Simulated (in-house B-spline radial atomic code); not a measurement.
RPA and G0W0 for Li²⁺, 1s1, highest spin, as one setting changes: the share of exact exchange in the PBE hybrid start. A dash marks a level of low quasi-particle weight. Computed with a B-spline radial code for spherical atoms: all electrons, non-relativistic, point nucleus, each spin shell either full or empty, empty states to l = 9 with an (l + 1/2)⁻⁴ tail; G0W0 by contour deformation at full frequency.

With one electron the exact correlation energy is zero, so what RPA and GW give is self-correlation.

```json
{"share of exact exchange in the PBE hybrid start": "0", "mean-field level (eV)": "-103.68", "G0W0 level (eV)": "1s up -121.93", "RPA correlation (Eh)": "-0.022469"}
{"share of exact exchange in the PBE hybrid start": "0.1", "mean-field level (eV)": "-105.57", "G0W0 level (eV)": "1s up -122.00", "RPA correlation (Eh)": "-0.022116"}
{"share of exact exchange in the PBE hybrid start": "0.2", "mean-field level (eV)": "?", "G0W0 level (eV)": "?", "RPA correlation (Eh)": "?"}
{"share of exact exchange in the PBE hybrid start": "0.3", "mean-field level (eV)": "-109.36", "G0W0 level (eV)": "1s up -122.12", "RPA correlation (Eh)": "-0.021449"}
{"share of exact exchange in the PBE hybrid start": "0.4", "mean-field level (eV)": "-111.26", "G0W0 level (eV)": "1s up -122.17", "RPA correlation (Eh)": "-0.021134"}
{"share of exact exchange in the PBE hybrid start": "0.5", "mean-field level (eV)": "-113.17", "G0W0 level (eV)": "1s up -122.22", "RPA correlation (Eh)": "-0.02083"}
{"share of exact exchange in the PBE hybrid start": "0.6", "mean-field level (eV)": "-115.07", "G0W0 level (eV)": "1s up -122.26", "RPA correlation (Eh)": "-0.020536"}
{"share of exact exchange in the PBE hybrid start": "0.7", "mean-field level (eV)": "?", "G0W0 level (eV)": "?", "RPA correlation (Eh)": "?"}
{"share of exact exchange in the PBE hybrid start": "0.8", "mean-field level (eV)": "-118.90", "G0W0 level (eV)": "1s up -122.33", "RPA correlation (Eh)": "-0.019978"}
{"share of exact exchange in the PBE hybrid start": "0.9", "mean-field level (eV)": "-120.81", "G0W0 level (eV)": "1s up -122.36", "RPA correlation (Eh)": "-0.019713"}
{"share of exact exchange in the PBE hybrid start": "1", "mean-field level (eV)": "-122.73", "G0W0 level (eV)": "1s up -122.38", "RPA correlation (Eh)": "-0.019456"}
```

Question: What belongs in the row for 0.7?

Answer: mean-field level (eV): -116.98; G0W0 level (eV): 1s up -122.29; RPA correlation (Eh): -0.020252.

Question: What belongs in the row for 0.2?

Answer: mean-field level (eV): -107.46; G0W0 level (eV): 1s up -122.06; RPA correlation (Eh): -0.021776.

Question: At what share of exact exchange does G0W0 leave the highest level unchanged?

Answer: Near 0.98, where the shift changes sign (-1.545 eV at 0.9, +0.346 eV at 1).

Run times: 11 timed runs behind this needed 0.5 to 0.6 s of wall time each (median 0.5 s), on one thread (processor not recorded).
